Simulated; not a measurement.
All-electron atom: Pu58+ in [Kr]. Method: non-relativistic Kohn-Sham, LDA (Slater exchange, Perdew-Wang correlation), spin-unpolarised, spherical densities, point nucleus; relativity is left out, which matters for an element this heavy; computed with a radial shooting solver on a logarithmic mesh with Libxc functionals.

Unscreened Slater integrals over Kohn-Sham orbitals (eV). Empty in this configuration: 4d.

integral    value
F0(4p,4p)  78.446
F2(4p,4p)  40.792
F0(4p,4s)  77.701
G1(4p,4s)  51.883
F0(4p,3d)  99.560
F2(4p,3d)  28.746
G1(4p,3d)  9.2492
G3(4p,3d)  9.3814
F0(4p,3p)  97.007
F2(4p,3p)  31.540
G0(4p,3p)  8.3876
G2(4p,3p)  10.170
F0(4p,4d)  80.156
F2(4p,4d)  40.752
G1(4p,4d)  48.558
G3(4p,4d)  31.678
F0(4s,4s)  77.045
F0(4s,3d)  97.566
G2(4s,3d)  8.6643
F0(4s,3p)  95.182
G1(4s,3p)  9.8232
F0(4s,4d)  79.339
G2(4s,4d)  36.609
F0(3d,3d)  183.58
F2(3d,3d)  94.938
F4(3d,3d)  61.416
F0(3d,3p)  167.16
F2(3d,3p)  79.733
G1(3d,3p)  82.476
G3(3d,3p)  55.794
F0(3d,4d)  104.68
F2(3d,4d)  32.432
F4(3d,4d)  16.554
G0(3d,4d)  10.007
G2(3d,4d)  13.091
G4(3d,4d)  10.449
F0(3p,3p)  157.54
F2(3p,3p)  79.452
F0(3p,4d)  100.99
F2(3p,4d)  33.395
G1(3p,4d)  8.9411
G3(3p,4d)  8.9639
F0(4d,4d)  82.383
F2(4d,4d)  41.959
F4(4d,4d)  28.686

The calculation behind this needed 0.08 s (wall time) on one thread (processor not recorded).
